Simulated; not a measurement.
Results of a calculation; reference values are marked as such.
Question: The table gives one normalised radial function P(r) = r R(r) (large component) of Md26+ in [Xe] 4f14 5d7 (r in bohr). Code: a radial shooting solver on a logarithmic mesh with Libxc functionals. Model: Dirac Kohn-Sham, BLYP, spin-unpolarised, spherical densities, finite nucleus; open shells fill j = l - 1/2 first; Fermi nuclear charge, rms radius 5.89 fm (estimated from 0.836 A^(1/3) + 0.57 fm).

r            P
0.000647    0.1683
0.0009653   0.2122
0.001429    0.2600
0.002131    0.3085
0.003179    0.3451
0.004705    0.3488
0.007019    0.2883
0.01039     0.1321
0.0155     -0.1335
0.02312    -0.4223
0.03421    -0.5012
0.05104    -0.1097
0.07614     0.5729
0.1127      0.5765
0.1681     -0.5456
0.2488     -0.8997
0.3712      0.7563
0.5537      1.6653
0.8195      0.7324
1.222       0.0784
1.809       0.0015

Which n and l does it have? It may be an empty orbital.

Answer: n = 5, l = 0: the number of nodes gives n - l - 1 = 4, the rise at small r points to l (this Dirac orbital starts outside the nucleus as r^gamma with gamma = sqrt((l + 1)^2 - (Z/c)^2) = 0.68; the j = 1/2 orbital of l + 1 starts with the same power, but with a smaller coefficient, and then steepens), and the extent must fit the shell. The curve is that of 5s1/2. 5s1/2: eigenvalue -1088.6 eV, 4 radial nodes at r = 0.0129, 0.0545, 0.142, 0.318 bohr, <r> = 0.539 bohr, 90 % of the charge inside 0.754 bohr.

Time and hardware: the calculation behind this took 0.14 s on one thread (processor not recorded).
